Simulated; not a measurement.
Polarisability of neutral rutherfordium, [Rn] 5f14 6d2 7s2, at imaginary frequency. All-electron calculation, scalar-relativistic Kohn-Sham, LDA (Slater exchange, Perdew-Wang correlation), spin-polarised, spherical densities, finite nucleus; open shells are filled with parallel spins first (spin-orbit coupling, left out, can overturn this in heavy ions); Fermi nuclear charge, rms radius 5.95 fm (estimated from 0.836 A^(1/3) + 0.57 fm). Program: a radial shooting solver on a logarithmic mesh with Libxc functionals. Response by self-consistent Sternheimer equations with the Hartree and adiabatic LDA kernel, the relativistic mass of each level held fixed and spin-orbit coupling left out.

w (hartree),alpha1(iw) (bohr^3)
0.00266,101.1
0.0143,98.39
0.0360,88.04
0.0697,73.41
0.118,58.88
0.186,44.30
0.280,30.95
0.413,20.46
0.605,13.10
0.892,8.242
1.35,5.050
2.12,2.909
3.59,1.474
6.94,0.5746
17.5,0.1286

Static values: alpha1 = 101.2 bohr^3 (15.00 angstrom^3; uncoupled 203.9). C6 = 1222, triple-dipole C9 = 77810 atomic units. One-pole (London) frequency 4 C6 / (3 alpha1^2) = 0.159 hartree, against 0.097 for minus the highest occupied eigenvalue. Recommended static value: 112 bohr^3 (Schwerdtfeger and Nagle, 2023 table).

Run time: the run behind this took 6.1 s (wall time) on one thread (processor not recorded).
